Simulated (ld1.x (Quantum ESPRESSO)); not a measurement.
# Configuration tests for La (TM)

| Property | Result |
| --- | --- |
| Element | lanthanum |
| Generator | ld1.x (Quantum ESPRESSO) 7.5 |
| Type | norm-conserving Troullier–Martins (Kleinman–Bylander form) |
| Functional | PBE |
| Relativity | scalar-relativistic |
| Frozen core | [Kr] 4d10 |
| Valence charge | 11 |
| Reference configuration | 4f0 5s2 5p6 5d1 6s2 6p0 |
| Partial waves | 5s (bound): rc 1.90 bohr; 5d (bound): rc 3.55 bohr; 4f (bound, empty): rc 1.85 bohr; 5p (bound): rc 2.15 bohr |
| Local potential | the p channel |
| Core correction | a·sin(br)/r model core, default radius (core density twice the valence density) |

Occupied shells without a wave of their own: 6s. They enter only through the test configuration that unscreens the potential, and ld1.x also counts them in the model core charge.

Energies are relative to the spin-unpolarised reference configuration 4f0 5s2 5p6 5d1 6s2 6p0; without spin polarisation the order of configurations can differ from experiment. Not all tests gave a result: 3 of 7 tests not solved or not reliable. Left out of the table: 4f0 5s2 5p5 5d1 6s2 6p0 (solver errors, printed error -30.1 eV); 4f0 5s2 5p6 5d1 6s0 6p1 (solver errors, printed error -15.3 eV); 4f0 5s2 5p6 5d1.5 6s1.5 6p0 (solver errors, printed error -21.1 eV).

ld1.x takes every shell without a wave as core, so the model core holds the 6s electrons as well and exchange and correlation see them twice. This cancels in the reference configuration, but the file is broken for other ones, and its errors say nothing about a proper core correction.

| valence configuration | charge | ΔE all-electron (eV) | error AE − PS (meV) |
| --- | --- | --- | --- |
| 4f0 5s2 5p6 5d1 6s1 6p0 | +1 | 5.966 | -2360 |
| 4f0 5s2 5p6 5d1 6s0 6p0 | +2 | 16.854 | -7940 |
| 4f0 5s2 5p6 5d0 6s0 6p0 | +3 | 35.804 | -10690 |
| 4f0 5s2 5p6 5d0 6s2 6p0 | +1 | 6.385 | +315 |

Levels in the configuration 4f0 5s2 5p6 5d1 6s1 6p0:

```
level  all-electron (eV)  pseudo (eV)
   5s            -44.742      -45.623
   5p            -28.201      -28.999
   5d             -8.509       -9.137
   6s             -8.343      -11.825
```

These tests converged, but a pseudo level misses the all-electron one widely, so the file describes the atom poorly there or has found another state: 4f0 5s2 5p6 5d1 6s1 6p0: 6s by 3.5 eV; 4f0 5s2 5p6 5d1 6s0 6p0: 5s by 4.2 eV (a node warning on the way); 4f0 5s2 5p6 5d0 6s0 6p0: 5s by 4.6 eV (a node warning on the way); 4f0 5s2 5p6 5d0 6s2 6p0: 6s by 2.3 eV.

A Bessel basis up to 400 Ry misses an occupied level by 0.04 Ry, so cutoffs and ghosts were not judged. The potential misses its own reference levels by up to 1.5 eV, so it is not fit for use.

The calculation behind this needed 5.8 s of wall time on one thread (processor not recorded).
